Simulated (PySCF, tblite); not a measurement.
Isomers of C7H11O (doublet state), one GFN2-xTB conformer each. Single-point energies are computed at B3LYP/pcH-1 (PySCF, gas phase, no added dispersion term), electronic only. GFN2-xTB treats the open shell by occupation alone, and not every SCF solution was tested for stability.

```csv
SMILES,GFN2-xTB relative energy (kJ/mol)
C=C1[CH][C@](C)(O)CC1,49.8
CC1=CCCC[C]1O,0.0
CC(=O)[C@@H]1[CH]CCC1,47.7
```

Conformers: `[CH2:1]=[C:2]1[CH:3][C@:4]([CH3:5])([OH:6])[CH2:7][CH2:8]1` (doublet state) with C3–C4–O6–H -52°, C1–C2–C3–C4 -178°, C2–C3–C4–C5 -136°, C3–C4–C7–C8 21°, C4–C7–C8–C2 -21°; `[CH3:1][C:2]1=[CH:3][CH2:4][CH2:5][CH2:6][C:7]1[OH:8]` (doublet state) with C6–C7–O8–H -2°, C2–C3–C4–C5 25°, C3–C4–C5–C6 -53°, C4–C5–C6–C7 55°, C5–C6–C7–O8 152°; `[CH3:1][C:2](=[O:3])[C@@H:4]1[CH:5][CH2:6][CH2:7][CH2:8]1` (doublet state) with C1–C2–C4–C5 -88°, C2–C4–C5–C6 -103°, C4–C5–C6–C7 6°, C5–C6–C7–C8 -23°, C6–C7–C8–C4 31°.

Problem. What does B3LYP/pcH-1 give for the same structures?

Solution. 
| SMILES | B3LYP/pcH-1 E (Eh) | B3LYP/pcH-1 (kJ/mol) | GFN2-xTB (kJ/mol) | point group |
| --- | --- | --- | --- | --- |
| CC1=CCCC[C]1O | -348.57758 | 0.0 | 0.0 | C1 |
| C=C1[CH][C@](C)(O)CC1 | -348.56382 | 36.1 | 49.8 | C1 |
| CC(=O)[C@@H]1[CH]CCC1 | -348.56266 | 39.2 | 47.7 | C1 |

Both levels put the same isomer lowest; measured from each level's own lowest isomer, the values differ by up to 13.7 kJ/mol (C=C1[CH][C@](C)(O)CC1: 49.8 against 36.1). As drawn, the lowest has an O–H bond, which the highest lacks. Neighbours under 21 kJ/mol apart (C=C1[CH][C@](C)(O)CC1 and CC(=O)[C@@H]1[CH]CCC1) can change places with a better method, another conformer or zero-point energy.

Problem. What happens when harmonic zero-point energies from GFN2-xTB frequencies are added?

Solution. 
| SMILES | ZPE (kJ/mol) | electronic (kJ/mol) | with ZPE (kJ/mol) |
| --- | --- | --- | --- |
| CC1=CCCC[C]1O | 423.4 | 0.0 | 0.0 |
| C=C1[CH][C@](C)(O)CC1 | 419.1 | 36.1 | 31.8 |
| CC(=O)[C@@H]1[CH]CCC1 | 421.3 | 39.2 | 37.0 |

The zero-point energies span 4.3 kJ/mol. The order is unchanged.

Wall times with 19 atoms in the input, where recorded: PySCF (3 runs), 2 to 3.6 min each. They ran on one thread of AMD EPYC or Intel Xeon at 2.5 GHz (where recorded). Some hosts were shared with other jobs, which can slow a run.
